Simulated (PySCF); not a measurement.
Here is a job for PySCF.
```python
from pyscf import gto, scf, dft, solvent

mol = gto.M(
    atom='''
C     1.15888550    0.51160048   -0.29075756
C     0.10403920   -0.51092838   -0.05252798
C    -1.25400940   -0.04445438    0.33878433
H     2.02955914    0.08766597   -0.78897717
H     0.77635466    1.38402334   -0.83073748
H     1.53121428    0.94714534    0.64991049
H     0.48888334   -1.26694676    0.66830614
H     0.01350709   -1.20025345   -0.92195625
H    -1.87211178   -0.86087765    0.70948414
H    -1.21786763    0.78421241    1.05365139
H    -1.80303083    0.38772453   -0.51267400
''',
    basis='6-31g*',
    charge=1,
    spin=1,
    verbose=4,
)

mf = dft.UKS(mol)
mf.xc = 'pbe0'
mf = mf.PCM()
mf.with_solvent.method = 'IEF-PCM'
mf.with_solvent.eps = 35.688
mf.with_solvent.r_probe = 0.5
mf.kernel()
```

Task: Give the total energy at the level PBE0/6-31G*, IEF-PCM(acetonitrile) in PySCF.

Result: -118.6584 Eh

Task: Estimate the nuclear repulsion energy that PBE0/6-31G*, IEF-PCM(acetonitrile) returns for this input.

Result: 83.1096 Eh

Task: Predict the <S^2> from PBE0/6-31G*, IEF-PCM(acetonitrile).

Result: 0.753

Task: Estimate the number of basis functions that PBE0/6-31G*, IEF-PCM(acetonitrile) returns for this input.

Result: 58

Task: What is the computed Mulliken (on the basis functions themselves) charges in atom order (PBE0/6-31G*, IEF-PCM(acetonitrile))?

Result: C1 -0.57, C2 -0.40, C3 -0.57, H4 0.28, H5 0.29, H6 0.32, H7 0.38, H8 0.38, H9 0.28, H10 0.29, H11 0.32

Task: Predict the HOMO energy from PBE0/6-31G*, IEF-PCM(acetonitrile).

Result: -11.77 eV

These values belong to the state on which the SCF converged, which isn't shown to be the lowest.

Task: Roughly what does it cost on one core?

Result: about 30 core-seconds (a rough figure).
